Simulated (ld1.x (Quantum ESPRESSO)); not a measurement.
# Before and after: TM potential for At

```json
{
 "Element": "At",
 "Generator": "ld1.x (Quantum ESPRESSO) 7.5",
 "Type": "norm-conserving Troullier–Martins (Kleinman–Bylander form)",
 "Functional": "PBE",
 "Relativity": "scalar-relativistic",
 "Frozen core": "[Xe] 4f14",
 "Valence charge": "17",
 "Reference configuration": "5d10 6s2 6p5",
 "Partial waves": "6s (bound): rc 1.60 bohr; 6p (bound): rc 2.00 bohr; 5d (bound): rc 1.80 bohr",
 "Local potential": "the d channel",
 "Core correction": "a·sin(br)/r model core inside 1.10 bohr"
}
```

Change: wave 6s (bound): rc 1.60 bohr becomes 6s (bound): rc 2.42 bohr.

Cutoffs: the cutoffs (Ry, on a coarse ladder) from which the occupation-weighted sum of valence levels, in a spherical-Bessel basis at the reference potential, stays within 10 and 1 mRy of its value at 400 Ry; they do not see the model core or the augmentation charge, which bear on the density cutoff. Errors are all-electron minus pseudo energies relative to the spin-unpolarised reference configuration.

**Question.** How do hardness, ghosts and transferability respond?

**Answer.** The potential gets softer (70 Ry and 110 Ry → 60 Ry and 100 Ry); both files keep a bound ghost (p, s); of the 6 tests that both files solve, the error grows in 1 and shrinks in 0 by more than 15 % and 0.3 meV (median size 10.7 → 15.3 meV). A larger radius leaves more room for a smooth pseudo-wave, so fewer plane waves are needed.

| quantity | base | changed |
| --- | --- | --- |
| cutoff, loose | 70 Ry | 60 Ry |
| cutoff, tight | 110 Ry | 100 Ry |
| loose cutoff by channel (10 mRy a level) | s 30 Ry, p 10 Ry, d 50 Ry | s 18 Ry, p 10 Ry, d 50 Ry |
| bound ghosts | s, p | s, p |
| tests counted (converged, no solver errors) | 6 of 7 | 6 of 7 |
| error for 5d10 6s2 6p4, meV [ΔE 10.48 eV] | -7.6 | -7.5 |
| error for 5d10 6s2 6p3, meV [ΔE 29.19 eV] | -24 | -23 |
| error for 5d10 6s2 6p2, meV [ΔE 56.81 eV] | -47 | -42 |
| error for 5d10 6s1 6p6, meV [ΔE 12.87 eV] | -14 | -34 |
| error for 5d10 6s2 6p4.5, meV [ΔE 4.27 eV] | -2.7 | -2.7 |
| error for 5d10 6s2 6p5.3, meV [ΔE -1.68 eV] | +0.6 | +0.6 |

Base: Tests not counted: 5d9 6s2 6p5 (solver errors, printed error -2182 eV). Changed file: Tests not counted: 5d9 6s2 6p5 (solver errors, printed error -2471 eV). A true bound ghost makes a file unfit for plane-wave use even where its test errors are small: the radial tests pick states by their node count and pass the ghost by. Where a test does run into it, the solver fails or the error is huge.

Time and hardware: of two timed runs behind this, the shorter took 1.6 s of wall time and the longer 1.9 s, on one thread (processor not recorded).
